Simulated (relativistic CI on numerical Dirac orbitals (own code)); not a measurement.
# Line list: Electric-dipole lines, Mt⁴³⁺

Method of calculation: Dirac-Coulomb-Breit CI, separate exchange-only KLI orbitals for each configuration, a model potential for QED, unscaled Slater integrals (own radial code, finite nucleus).

Configuration list (outside the closed core [Kr] 4d10): 4f14 5s2 5p4, 4f14 5s 5p5, 4f14 5s2 5p3 5d, 4f14 5p6, 4f14 5s2 5p3 5f, 4f14 5s 5p4 5d, 4f14 5s2 5p3 5g, 4f14 5s 5p4 5f, 4f14 5s2 5p2 5d 5f, 4f14 5s 5p4 5g, 4f14 5s2 5p3 6s, 4f13 5s2 5p5, 4f14 5p5 5d, 4f14 5s 5p3 5d2, 4f14 5s2 5p3 6p, 4f14 5p5 5f, 4f14 5s2 5p2 5f 6s, 4f14 5p5 6s, 4f14 5s 5p3 5d 6s, 4f14 5s2 5p3 6d, 4f14 5s 5p4 6s, 4f13 5s2 5p4 5d, 4f14 5s2 5p2 5d2, 4f14 5s2 5p 5d3, 4f14 5s2 5p 5d2 5f, 4f14 5s 5p2 5d3, 4f14 5s2 5p 5d2 5g, 4f14 5s 5p2 5d2 5f, 4f14 5p4 5d2, 4f14 5p3 5d3, 4f14 5p3 5d2 5f, 4f14 5p3 5d2 5g, 4f14 5s2 5p2 6s2, 4f14 5s2 5p 5d 6s2, 4f14 5s2 5p 5f 6s2, 4f14 5s 5p2 5d 6s2, 4f14 5s2 5p 5g 6s2, 4f14 5s 5p2 5f 6s2. Double excitations out of closed p, d and f shells are left out; levels of such configurations are missing from the list, as are those of other unlisted configurations, and high levels can miss mixing partners. These lack a partner that the ground configuration has and come out too high: 4f13 5s2 5p4 5d, 4f14 5s 5p4 5g, 4f14 5s2 5p3 6s, 4f14 5s2 5p3 6p, 4f14 5s2 5p3 6d.

| λ vac (Å) | Lower | Upper | A (s⁻¹) | E lower (10³ cm⁻¹) | E upper (10³ cm⁻¹) |
| --- | --- | --- | --- | --- | --- |
| 31.342 | 4f14 5s2 5p3 5d 3D°_2 [3] | 4f14 5s2 5p2 5d2 3F_2 [88] | 5.71e+12 | 1268.6 | 4459.2 |
| 31.406 | 4f14 5s2 5p3 5d 3D°_2 [3] | 4f14 5s2 5p3 6p 3P_1 [87] | 6.34e+12 | 1268.6 | 4452.7 |
| 31.430 | 4f14 5s2 5p3 5d 3F°_3 [6] | 4f14 5s2 5p2 5d2 3D_2 [93] | 9.70e+12 | 1296.7 | 4478.3 |
| 31.501 | 4f14 5s2 5p3 5d 3F°_3 [6] | 4f14 5s2 5p2 5d2 3F_3 [92] | 9.66e+12 | 1296.7 | 4471.1 |
| 31.528 | 4f14 5s2 5p3 5d 3F°_4 [7] | 4f14 5s2 5p2 5d2 3D_3 [120] | 6.94e+12 | 1575.7 | 4747.5 |
| 31.547 | 4f14 5s2 5p3 5d 3D°_3 [9] | 4f14 5s2 5p2 5d2 3P_2 [136] | 5.89e+12 | 1684.2 | 4854.1 |
| 31.630 | 4f14 5s2 5p2 5d2 1G_4 [18] | 4f14 5s2 5p 5d3 1G°_4 [339] | 7.63e+12 | 2931.8 | 6093.4 |
| 31.746 | 4f14 5s2 5p3 5d 3D°_2 [8] | 4f14 5s2 5p2 5d2 1F_3 [122] | 6.36e+12 | 1609.8 | 4759.8 |
| 31.750 | 4f14 5s2 5p3 5d 3D°_2 [8] | 4f14 5s2 5p2 5d2 1D_2 [121] | 5.47e+12 | 1609.8 | 4759.4 |
| 31.754 | 4f14 5s2 5p3 5d 3F°_4 [7] | 4f14 5s2 5p2 5d2 3F_4 [117] | 7.39e+12 | 1575.7 | 4724.9 |
| 31.757 | 4f14 5s2 5p3 5d 3F°_4 [7] | 4f14 5s2 5p2 5d2 3G_5 [115] | 6.42e+12 | 1575.7 | 4724.6 |
| 31.771 | 4f14 5s2 5p4 3P_2 [1] | 4f14 5s2 5p3 5d 3P°_1 [29] | 7.95e+12 | 0.0 | 3147.6 |
| 31.850 | 4f14 5s2 5p4 3P_2 [1] | 4f14 5s2 5p3 5d 3P°_2 [28] | 6.94e+12 | 0.0 | 3139.7 |
| 31.859 | 4f14 5s2 5p3 5d 3D°_3 [9] | 4f14 5s2 5p2 5d2 3F_3 [129] | 6.84e+12 | 1684.2 | 4823.1 |
| 31.868 | 4f14 5s2 5p4 1S_0 [2] | 4f14 5s2 5p3 5d 3D°_1 [31] | 6.96e+12 | 63.5 | 3201.5 |
| 31.918 | 4f14 5s2 5p4 3P_2 [1] | 4f14 5s2 5p3 5d 3D°_3 [27] | 6.41e+12 | 0.0 | 3133.1 |
| 32.068 | 4f14 5s2 5p3 5d 3D°_3 [9] | 4f14 5s2 5p2 5d2 3F_4 [127] | 5.93e+12 | 1684.2 | 4802.6 |
| 32.182 | 4f14 5s2 5p4 1D_2 [12] | 4f14 5s2 5p3 5d 1F°_3 [146] | 4.80e+12 | 1782.8 | 4890.1 |
| 36.767 | 4f14 5s2 5p3 5d 3F°_4 [7] | 4f14 5s 5p4 5d 3F_4 [73] | 2.08e+12 | 1575.7 | 4295.5 |
| 36.799 | 4f14 5s2 5p3 5d 3F°_3 [6] | 4f14 5s 5p4 5d 3G_3 [63] | 2.75e+12 | 1296.7 | 4014.1 |
| 36.822 | 4f14 5s2 5p2 5d2 3F_2 [13] | 4f14 5s 5p3 5d2 3G°_3 [214] | 4.58e+12 | 2570.2 | 5286.0 |
| 37.279 | 4f14 5s2 5p2 5d2 1G_4 [18] | 4f14 5s 5p3 5d2 3G°_5 [246] | 3.47e+12 | 2931.8 | 5614.3 |
| 50.993 | 4f14 5s2 5p2 5d2 3F_2 [13] | 4f14 5s2 5p2 5d 5f 3G°_3 [95] | 1.99e+12 | 2570.2 | 4531.3 |
| 51.301 | 4f14 5s2 5p3 5d 3F°_3 [6] | 4f14 5s2 5p3 5f 3G_4 [35] | 1.61e+12 | 1296.7 | 3245.9 |
| 51.787 | 4f14 5s2 5p3 5d 3D°_2 [3] | 4f14 5s2 5p3 5f 3F_3 [30] | 1.15e+12 | 1268.6 | 3199.6 |
| 57.913 | 4f14 5s2 5p3 5d 3F°_4 [7] | 4f14 5s2 5p3 5f 3G_5 [39] | 9.86e+11 | 1575.7 | 3302.4 |
| 58.042 | 4f14 5s 5p5 3P°_2 [14] | 4f14 5s 5p4 5d 3D_3 [80] | 1.56e+12 | 2631.4 | 4354.3 |
| 58.258 | 4f14 5s2 5p3 5d 3D°_3 [9] | 4f14 5s2 5p3 5f 3F_4 [48] | 1.97e+12 | 1684.2 | 3400.7 |
| 58.630 | 4f14 5s2 5p4 1D_2 [12] | 4f14 5s2 5p3 5d 1F°_3 [52] | 1.77e+12 | 1782.8 | 3488.4 |
| 59.375 | 4f14 5s2 5p4 3P_2 [1] | 4f14 5s2 5p3 5d 3D°_3 [9] | 1.40e+12 | 0.0 | 1684.2 |

Terms are leading LS components. Brackets give the number of a level in order of energy, since labels repeat. The list gives strong lines, with weight on those to low levels, without lines whose two gauges differ by over a factor of 2.5, among the lowest 400 of 9325 levels, so that lines to higher ones, which can be the strongest, are missing. Levels whose partners in the same complex of configurations lie outside the list can be far off, and so can their lines. Rates are taken at the computed energies, electric ones in the length gauge.

At this charge energies of transitions that change n are usually good to better than 1 %, and those within a shell (Δn = 0) to a few per cent.

LS names give the leading component of a level, which can be under half, so a name can repeat, a term be missing and a line seem to break the LS rules.

The run behind this took 12 s of wall time on one thread of Intel Xeon 6975P-C (Granite Rapids). The host was shared, so the time is rough.
